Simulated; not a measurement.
A series at Si: from tetramethylsilane, ligands are replaced one by one, each step taking up H–F and setting free CH₄; n counts the steps. PBE0-D4/def2-TZVP geometries.

CBS adds triple-zeta CCSD(T) − MP2 to the MP2 limit, frozen cores; atoms without spin–orbit coupling. 

```
n        molecule  atomization energy, CCSD(T)/CBS (kJ/mol)
0  `C[Si](C)(C)C`                                    6456.7
1  `C[Si](C)(C)F`                                         ?
2  `C[Si](C)(F)F`                                    4444.9
3  `C[Si](F)(F)F`                                    3435.0
4  `F[Si](F)(F)F`                                    2404.1
```

By hand: fit a straight line y = ȳ + b (n − n̄) to the 4 given rows and predict n = 1.

n̄ = 2.250, ȳ = 4185.18; Σ(n − n̄)(y − ȳ) = -8855.38, Σ(n − n̄)² = 8.750, so b = -1012.04 kJ/mol a step. Prediction: 4185.18 + (-1012.04) × (-1.250) = 5450.2 kJ/mol.

By hand: compare with the computed value, 5448.7 kJ/mol, and give the steps along the whole series.

The line misses by -1.5 kJ/mol (computed minus predicted). Steps: -1008.0, -1003.8, -1009.9, -1030.9 kJ/mol.

The steps differ by up to 27.1 kJ/mol, small against a whole step but well beyond the method's doubt, so the ligands' effects don't simply add. The miss is 0.0 % of the series' range. The energies themselves are unsure by some kJ/mol a bond, though much of that is common to the series.

Wall times of runs on species here (5 to 17 atoms): PBE0-D4/def2-TZVP relaxation (5 runs), 5.5 to 19 s each on 2 to 4 threads, plus one NVIDIA H100 GPU for one of the runs; PBE0-D4/def2-TZVP vibrational analysis (4 runs), 24 s to 3.1 min each on 2 to 4 threads. They ran on various AMD EPYC and Arm Neoverse processors (where recorded). Some hosts and some GPUs were shared, and the program was a development build.
